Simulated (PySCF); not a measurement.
(H2In-mu-CCH)2: computed shieldings and shifts

(H2In-mu-CCH)2, C4H6In2.

Geometry:
```tsv
atom	x (Å)	y (Å)	z (Å)
In1	1.234	-0.887	-0.612
H2	1.599	-0.434	-2.224
H3	1.811	-2.065	0.491
C4	1.113	1.086	0.582
C5	1.861	1.952	1.027
In6	-1.214	0.869	0.628
H7	-1.795	2.043	-0.476
H8	-1.585	0.424	2.242
C9	-1.093	-1.107	-0.559
C10	-1.840	-1.962	-1.029
H11	2.516	2.713	1.420
H12	-2.493	-2.715	-1.438
```

GIAO calculations in PySCF 2.14 on the PBE0-D3(BJ)/def2-SVP structure: isolated species, scalar relativity only through the core potential, equivalent atoms averaged; basis pcSseg-1 (def2-TZVP on In).

**Question.** Give the isotropic shieldings (ppm) with PBE0, wB97X-D.

**Answer.** 
```csv
atoms,environment,PBE0,wB97X-D
C5/C10,"carbon bonded to C, H",53.9,52.5
C4/C9,"carbon bonded to C, 2 In",93.4,93.7
H2/H3/H7/H8,hydrogen on a In bonded to 2 C,25.87,26.09
H11/H12,hydrogen on a carbon bonded to C,28.71,28.84
HOMO–LUMO gap (eV),–,6.20,9.70
```

**Question.** And the chemical shifts, against references computed in the same way?

**Answer.** 
```csv
atoms,"nucleus, reference",PBE0,wB97X-D
C5/C10,"¹³C, TMS",130.5,132.1
C4/C9,"¹³C, TMS",91.0,90.9
H2/H3/H7/H8,"¹H, TMS",5.40,5.29
H11/H12,"¹H, TMS",2.55,2.54
```

**Question.** Which part of the shielding of C5/C10 depends on the functional?

**Answer.** Diamagnetic: PBE0 258, wB97X-D 258 ppm; paramagnetic: PBE0 -204, wB97X-D -206 ppm.

In is described by an effective core potential, so it has no shielding of its own here; spin–orbit effects on the atoms bonded to it, which can be large, are absent, and the values of these neighbours are rough.

Wall time of the runs with 12 atoms in the input: PBE0/pcSseg-1 In:def2-TZVP NMR shielding, 28 s; wB97X-D/pcSseg-1 In:def2-TZVP NMR shielding, 31 s. They ran on one thread of Intel Xeon 6975P-C. This isn't a like-for-like benchmark. The hosts were shared, so the times are rough.
